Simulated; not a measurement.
Results of a calculation; reference values are marked as such.
All-electron atom: Ra XXXI in [Kr] 4d10 4f12. Level of theory: scalar-relativistic Kohn-Sham, PBE, spin-unpolarised, spherical densities, point nucleus (a radial shooting solver on a logarithmic mesh with Libxc functionals).

Normalised radial functions P(r) = r R(r), r in bohr:

r	4f
0.0008225	0.0000
0.001179	0.0000
0.001703	0.0000
0.002442	0.0000
0.003528	0.0000
0.005097	0.0000
0.007306	0.0001
0.01056	0.0004
0.01525	0.0014
0.02186	0.0050
0.03158	0.0172
0.04527	0.0540
0.06541	0.1573
0.0945	0.3995
0.1355	0.8333
0.1957	1.3998
0.2828	1.7486
0.4053	1.5206
0.5856	0.8254
0.8394	0.2385
1.213	0.0250

4f: eigenvalue -1114.9 eV, 0 radial nodes, <r> = 0.360 bohr, 90 % of the charge inside 0.550 bohr.

Timing: the run behind this took 0.13 s of wall time on one thread (processor not recorded).
